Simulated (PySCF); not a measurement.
Vibration and rotation of PaCl

PBE0 constants of PaCl, triplet, about 2.1 electrons in the 5f shell (Mulliken), real f orbitals that mix terms (basis Pa ANO-RCC-VDZP, Cl ANO-RCC-VDZP; spin-free X2C with a Gaussian nucleus; PySCF 2.14; masses 231.0359 and 34.9689 u):

```
ωe                          : 331.3 cm⁻¹
ωexe                        : 0.902 cm⁻¹
Be                          : 0.087526 cm⁻¹
αe                          : 0.000323 cm⁻¹
De to Pa (5f2 6d1 7s2) + Cl : 5.36 eV
```

(1) What force constant and bond length do these constants imply?

(2) Estimate the centrifugal constant D from the Kratzer relation and find the Dunham coefficient a1.

These are scalar-relativistic numbers at best; spin–orbit coupling would shift them, the dissociation energy most. The state is the lowest single determinant that the PBE0 search found; with open d or f shells the true ground state can be another one.

## Answers

(1) Reduced mass μred = 30.372 u; k = 5.8918×10⁻⁷·μred·ωe² (u, cm⁻¹, mdyn/Å) = 1.96 mdyn/Å; Re = √(16.8576/(μred·Be)) (u, cm⁻¹, Å) = 2.518 Å.

(2) D = 4Be³/ωe² = 2.44e-08 cm⁻¹; a1 = −1 − αeωe/(6Be²) = -3.33.
